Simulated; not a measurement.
The same ligand exchange along the group O, S, Se.

Calculated with an electronic-structure code (gas phase, PBE0-D4/def2-TZVP geometries, no zero-point term in ΔE). CCSD(T)/CBS adds triple-zeta CCSD(T) − MP2 to the extrapolated MP2 energy (def2 sets, frozen cores). This one scheme is used for every species. For Se outer-core shells are correlated without core-valence functions, which leaves a few kJ/mol of doubt a bond. Scalar relativity is left out up to krypton. One conformer a species, not always the lowest.

| reaction | MP2/CBS(def2) (kJ/mol) | CCSD(T)/CBS(def2) (kJ/mol) |
| --- | --- | --- |
| `CCO[SiH2]C` + `C=N` → `C=N[SiH2]C` + `CCO` | 54 | 56 |
| `CCS[SiH2]C` + `C=N` → `C=N[SiH2]C` + `CCS` | 22 | 21 |
| `CC[Se][SiH2]C` + `C=N` → `C=N[SiH2]C` + `CC[SeH]` | 28 | 27 |

Largest T1 diagnostic: 0.012, for `C=N`.

Wall-clock times of runs on species here: PBE0-D4/def2-TZVP vibrational analysis (5 runs), 11 s to 2.3 min each. They ran on 2 to 4 threads of Intel Xeon Platinum 8259CL (where recorded). Some shared hosts; development build.
